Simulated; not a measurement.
Results of a calculation; reference values are marked as such.
Species: Fm2+. Configuration: [Hg] 5f12 6p4 6f2 (not the ground configuration).

Level of theory: Dirac Kohn-Sham, HCTH/407, spin-unpolarised, spherical densities, finite nucleus; open shells fill j = l - 1/2 first; Fermi nuclear charge, rms radius 5.89 fm (estimated from 0.836 A^(1/3) + 0.57 fm) (a radial shooting solver on a logarithmic mesh with Libxc functionals).

Energy parts (eV):
part                       energy
total                  -949532.98
kinetic                1221666.43
electron-nucleus      -2503141.02
Hartree                 347651.31
exchange-correlation    -15709.70

Orbitals (lengths in bohr, moments of r in powers of bohr; <r^-3> diverges for s and p1/2; r(90%) holds 90 % of the orbital's charge):
| orbital | occ. | eigenvalue (eV) | <1/r> | <r^4> | <r^-3> | r(90%) |
|---|---|---|---|---|---|---|
| 1s1/2 | 2 | -142133.3 | 143.3 | 1.244e-07 | - | 0.0225 |
| 2s1/2 | 2 | -27466.23 | 37.01 | 0.00001609 | - | 0.0789 |
| 2p1/2 | 2 | -26612.96 | 37.09 | 8.902e-06 | - | 0.0677 |
| 2p3/2 | 4 | -20768.25 | 25.12 | 0.00001966 | 48060 | 0.0828 |
| 3s1/2 | 2 | -7136.917 | 13.32 | 0.0005710 | - | 0.192 |
| 3p1/2 | 2 | -6735.996 | 13.26 | 0.0004744 | - | 0.184 |
| 3p3/2 | 4 | -5359.481 | 10.08 | 0.0008424 | 12380 | 0.212 |
| 3d3/2 | 4 | -4725.769 | 9.983 | 0.0005207 | 2225 | 0.188 |
| 3d5/2 | 6 | -4460.788 | 9.402 | 0.0006098 | 1622 | 0.196 |
| 4s1/2 | 2 | -1924.351 | 5.721 | 0.01111 | - | 0.400 |
| 4p1/2 | 2 | -1736.782 | 5.620 | 0.01103 | - | 0.400 |
| 4p3/2 | 4 | -1362.552 | 4.527 | 0.01833 | 3424 | 0.454 |
| 4d3/2 | 4 | -1065.456 | 4.357 | 0.01828 | 588.6 | 0.455 |
| 4d5/2 | 6 | -998.8815 | 4.152 | 0.02089 | 416.3 | 0.471 |
| 4f5/2 | 6 | -606.6887 | 3.915 | 0.01938 | 108.1 | 0.463 |
| 4f7/2 | 8 | -588.1649 | 3.838 | 0.02065 | 99.95 | 0.471 |
| 5s1/2 | 2 | -464.0407 | 2.599 | 0.1811 | - | 0.800 |
| 5p1/2 | 2 | -386.2272 | 2.489 | 0.2084 | - | 0.830 |
| 5p3/2 | 4 | -289.2135 | 2.068 | 0.3524 | 881.0 | 0.946 |
| 5d3/2 | 4 | -175.0900 | 1.849 | 0.5418 | 129.7 | 1.06 |
| 5d5/2 | 6 | -160.7391 | 1.766 | 0.6315 | 89.84 | 1.10 |
| 6s1/2 | 2 | -89.3278 | 1.089 | 4.173 | - | 1.76 |
| 6p1/2 | 2 | -65.6340 | 0.9776 | 6.313 | - | 1.95 |
| 6p3/2 | 2 | -49.5569 | 0.8083 | 11.91 | 138.9 | 2.29 |
| 5f5/2 | 6 | -35.8890 | 1.268 | 3.343 | 12.81 | 1.65 |
| 5f7/2 | 6 | -33.8053 | 1.232 | 3.796 | 11.48 | 1.70 |
| 6f5/2 | 2 | -7.3579 | 0.2411 | 1212 | 0.3191 | 7.38 |

The highest occupied level is 6f5/2 at -7.358 eV. The density falls to 0.001 e/bohr^3 at r = 5.55 bohr. Summed over all electrons, <r^2> = 99.43 bohr^2, which gives a Langevin (diamagnetic) susceptibility term of -78.7 x 10^-6 cm^3/mol. The electron density at the nucleus is 1.216e+07 e/bohr^3.

Empty levels of this run are not shown, since the potential may be unsettled where no density lies.

Timing: the calculation behind this took 0.46 s of wall time on one thread (processor not recorded).
